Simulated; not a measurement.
Bond length: PBE against B3LYP (VWN5) for 22 species with Si–H bonds (Å; each level at its own relaxed geometries; where no basis is named, def2-TZVP; DFT functionals carry a dispersion term only where D3 is named).

| species | quantity | PBE |
|---|---|---|
| C2H9FSi2 (SMILES CC[Si@@H](F)[SiH3]), singlet | mean Si–H bond | 1.498 |
| Ge2H8Si2, [SiH3][Ge]([SiH3])=[GeH2] (Cs), singlet | mean Si–H bond | 1.497 |
| C2H10OSi2 (SMILES C[C@@H]([SiH3])[SiH2]O), singlet | mean Si–H bond | 1.499 |
| C2H5FSi2 (SMILES FC1=C([SiH3])[SiH2]1), singlet | mean Si–H bond | 1.494 |
| CH8Si3, [SiH2]=C([SiH3])[SiH3] (C2v), singlet | mean Si–H bond | 1.497 |
| CH8OSi2 (SMILES OC[SiH2][SiH3]), singlet | mean Si–H bond | 1.498 |
| H6O2Si2 (SMILES O[SiH2][SiH2]O), singlet | mean Si–H bond | 1.502 |
| C3H10Si (SMILES CC[SiH2]C), singlet | mean Si–H bond | 1.501 |
| C2H6OSi2 (SMILES C1=C[SiH2][SiH2]O1), singlet | mean Si–H bond | 1.496 |
| C2H5FSi (SMILES C=C(F)[SiH3]), singlet | mean Si–H bond | 1.493 |
| C2H8OSi (SMILES CO[SiH2]C), singlet | mean Si–H bond | 1.503 |
| F2H4OSi2 (SMILES O[Si@@H](F)[SiH2]F), singlet | mean Si–H bond | 1.496 |
| Ge2H10Si2 (SMILES [SiH3][SiH]([GeH3])[GeH3]), singlet | mean Si–H bond | 1.498 |
| H6S2Si2 (SMILES S[SiH2][SiH2]S), singlet | mean Si–H bond | 1.497 |
| CH6F2Si2 (SMILES FC(F)([SiH3])[SiH3]), singlet | mean Si–H bond | 1.493 |
| Cl2H4OSi2 (SMILES [SiH3]O[SiH](Cl)Cl), singlet | mean Si–H bond | 1.488 |
| H9N3Si3 (SMILES N1[SiH2]N[SiH2]N[SiH2]1), singlet | mean Si–H bond | 1.498 |
| GeH6Si2, [SiH3][Ge][SiH3] (C2), singlet | mean Si–H bond | 1.503 |
| CH5FSi2, F[SiH2]C=[SiH2] (C1), singlet | mean Si–H bond | 1.492 |
| Cl2H2O2Si2, Cl[Si@H]1O[Si@H](Cl)O1 (C2h), singlet | mean Si–H bond | 1.479 |
| C2H5NSi (SMILES N[SiH]1C=C1), singlet | mean Si–H bond | 1.489 |
| CH4F2Si (SMILES C[SiH](F)F), singlet | mean Si–H bond | 1.487 |

In which direction, and by how much, should these PBE values differ from B3LYP (VWN5)?

Over these rows PBE lies above B3LYP (VWN5) in 22 and below it in 0. Mean signed difference +0.014 Å (median +0.014), mean absolute 0.014 Å. Range: +0.013 (C2H9FSi2 (SMILES CC[Si@@H](F)[SiH3]), singlet) to +0.015 (H6O2Si2 (SMILES O[SiH2][SiH2]O), singlet); nearest: C2H9FSi2 (SMILES CC[Si@@H](F)[SiH3]), singlet; Ge2H8Si2, [SiH3][Ge]([SiH3])=[GeH2] (Cs), singlet; CH8Si3, [SiH2]=C([SiH3])[SiH3] (C2v), singlet; CH8OSi2 (SMILES OC[SiH2][SiH3]), singlet; C3H10Si (SMILES CC[SiH2]C), singlet; C2H6OSi2 (SMILES C1=C[SiH2][SiH2]O1), singlet; C2H5FSi (SMILES C=C(F)[SiH3]), singlet; Ge2H10Si2 (SMILES [SiH3][SiH]([GeH3])[GeH3]), singlet; CH6F2Si2 (SMILES FC(F)([SiH3])[SiH3]), singlet; H9N3Si3 (SMILES N1[SiH2]N[SiH2]N[SiH2]1), singlet; C2H5NSi (SMILES N[SiH]1C=C1), singlet.

```tsv
species	quantity	PBE	B3LYP (VWN5)	PBE − B3LYP (VWN5)
C2H9FSi2 (SMILES CC[Si@@H](F)[SiH3]), singlet	mean Si–H bond	1.498	1.485	+0.013
Ge2H8Si2, [SiH3][Ge]([SiH3])=[GeH2] (Cs), singlet	mean Si–H bond	1.497	1.483	+0.013
C2H10OSi2 (SMILES C[C@@H]([SiH3])[SiH2]O), singlet	mean Si–H bond	1.499	1.486	+0.014
C2H5FSi2 (SMILES FC1=C([SiH3])[SiH2]1), singlet	mean Si–H bond	1.494	1.480	+0.014
CH8Si3, [SiH2]=C([SiH3])[SiH3] (C2v), singlet	mean Si–H bond	1.497	1.483	+0.013
CH8OSi2 (SMILES OC[SiH2][SiH3]), singlet	mean Si–H bond	1.498	1.485	+0.013
H6O2Si2 (SMILES O[SiH2][SiH2]O), singlet	mean Si–H bond	1.502	1.487	+0.015
C3H10Si (SMILES CC[SiH2]C), singlet	mean Si–H bond	1.501	1.488	+0.013
C2H6OSi2 (SMILES C1=C[SiH2][SiH2]O1), singlet	mean Si–H bond	1.496	1.483	+0.013
C2H5FSi (SMILES C=C(F)[SiH3]), singlet	mean Si–H bond	1.493	1.480	+0.013
C2H8OSi (SMILES CO[SiH2]C), singlet	mean Si–H bond	1.503	1.489	+0.014
F2H4OSi2 (SMILES O[Si@@H](F)[SiH2]F), singlet	mean Si–H bond	1.496	1.482	+0.014
Ge2H10Si2 (SMILES [SiH3][SiH]([GeH3])[GeH3]), singlet	mean Si–H bond	1.498	1.485	+0.013
H6S2Si2 (SMILES S[SiH2][SiH2]S), singlet	mean Si–H bond	1.497	1.484	+0.014
CH6F2Si2 (SMILES FC(F)([SiH3])[SiH3]), singlet	mean Si–H bond	1.493	1.479	+0.013
Cl2H4OSi2 (SMILES [SiH3]O[SiH](Cl)Cl), singlet	mean Si–H bond	1.488	1.475	+0.014
H9N3Si3 (SMILES N1[SiH2]N[SiH2]N[SiH2]1), singlet	mean Si–H bond	1.498	1.485	+0.013
GeH6Si2, [SiH3][Ge][SiH3] (C2), singlet	mean Si–H bond	1.503	1.489	+0.014
CH5FSi2, F[SiH2]C=[SiH2] (C1), singlet	mean Si–H bond	1.492	1.478	+0.014
Cl2H2O2Si2, Cl[Si@H]1O[Si@H](Cl)O1 (C2h), singlet	mean Si–H bond	1.479	1.464	+0.015
C2H5NSi (SMILES N[SiH]1C=C1), singlet	mean Si–H bond	1.489	1.475	+0.013
CH4F2Si (SMILES C[SiH](F)F), singlet	mean Si–H bond	1.487	1.473	+0.014
```

B3LYP (VWN5) is itself an approximate functional, so these are differences between two approximations. How the rows were picked: each rests on the lowest structure that B3LYP (VWN5) found for a species, here main-group singlets alone whose bonds of this kind lie within 0.06 Å of each other, and only if it has the bonds drawn (isomer and cluster sets apart). 68 such values of this class stand on points that pass the checks (modes over 15 cm⁻¹, clear bonding, no singlet with degenerate open orbitals and, where defined, T1 under 0.022 for singlets or 0.03 for open shells and <S²> within 0.1 of the pure value); species with a large T1 in CCSD(T) are not taken. For 63 of them PBE reaches like points (same bonds, angles within 12°, torsions within 30°, angle sums at three-coordinate atoms within 8°) that pass too; the other 5 are left out, so the spread may be understated. These 22, one a species, are a random draw from those not tabulated elsewhere. Differences are taken before rounding.
